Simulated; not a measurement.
Charge is removed step by step from the 6p level of Mt, starting from [Rn] 5f14 6d7 7s2. Calculated with a radial shooting solver on a logarithmic mesh with Libxc functionals: non-relativistic Kohn-Sham, PBE, spin-unpolarised, spherical densities, point nucleus; relativity is left out, which matters for an element this heavy.

removed (e),E - E(0) (eV),eigenvalue (eV),E minus straight line (eV)
0,0.000,-44.247,0.000
0.125,5.615,-45.605,-0.624
0.25,11.402,-46.992,-1.076
0.375,17.365,-48.407,-1.352
0.5,23.505,-49.848,-1.451
0.625,29.828,-51.312,-1.368
0.75,36.334,-52.800,-1.100
0.875,43.028,-54.308,-0.645
1,49.912,-55.837,0.000

Removing the whole electron costs 49.912 eV by Delta-SCF, against 44.247 eV from minus the eigenvalue at the starting occupation. Slater's transition state (half an electron removed) gives 49.848 eV. Integrating minus the eigenvalue over the occupation (Janak's theorem) gives 49.912 eV. The mean slope of the eigenvalue, de/dn, is 11.6 eV per electron.

Time and hardware: 9 timed runs behind this took 0.15 to 0.17 s of wall time each (median 0.16 s), on one thread of Intel Xeon Platinum 8488C. The hosts were shared, so the times are rough.
